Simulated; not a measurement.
Species: Fm II. Configuration: [Rn] 5f11 6d1 7s1 (not the ground configuration).

Calculated with a radial shooting solver on a logarithmic mesh with Libxc functionals: scalar-relativistic Kohn-Sham, LDA (Slater exchange, Perdew-Wang correlation), spin-polarised, spherical densities, finite nucleus; open shells are filled with parallel spins first (spin-orbit coupling, left out, can overturn this in heavy ions); Fermi nuclear charge, rms radius 5.89 fm (estimated from 0.836 A^(1/3) + 0.57 fm).

Energy parts (eV):
part                       energy
total                  -943573.46
kinetic                1152419.26
electron-nucleus      -2427594.74
Hartree                 346120.61
exchange-correlation    -14518.60

Orbitals (lengths in bohr, moments of r in powers of bohr):
orbital,occ.,eigenvalue (eV),<1/r>
1s up,1,-142469.0,143.6
1s down,1,-142469.0,143.6
2s up,1,-27541.79,33.92
2s down,1,-27541.75,33.92
2p up,3,-22153.82,26.91
2p down,3,-22153.77,26.91
3s up,1,-7142.938,12.39
3s down,1,-7142.501,12.39
3p up,3,-5675.381,10.45
3p down,3,-5674.922,10.45
3d up,5,-4559.607,9.592
3d down,5,-4559.226,9.592
4s up,1,-1912.166,5.435
4s down,1,-1911.834,5.434
4p up,3,-1434.324,4.664
4p down,3,-1434.013,4.664
4d up,5,-1009.610,4.207
4d down,5,-1009.266,4.207
4f up,7,-579.8079,3.869
4f down,7,-579.3417,3.869
5s up,1,-449.2268,2.521
5s down,1,-447.8861,2.524
5p up,3,-295.3925,2.140
5p down,3,-293.7638,2.142
5d up,5,-149.7000,1.798
5d down,5,-147.8719,1.800
6s up,1,-71.7213,1.073
6s down,1,-70.0300,1.070
6p up,3,-35.7312,0.8235
6p down,3,-34.2563,0.8213
5f up,7,-17.3600,1.244
5f down,4,-15.5235,1.241
7s up,1,-11.2422,0.3784
7s down,0,-9.8926,0.3703
6d up,1,-8.3743,0.4697
6d down,0,-7.0278,0.4623

The highest occupied level is 6d up at -8.374 eV. The configuration is held as typed, so some empty levels lie below it. The electron density at the nucleus is 1.362e+07 e/bohr^3 (large components only). Summed over all electrons, <r^2> = 70.16 bohr^2, which gives a Langevin (diamagnetic) susceptibility term of -55.6 x 10^-6 cm^3/mol.

Timing: the calculation behind this took 0.36 s on one thread (processor not recorded).
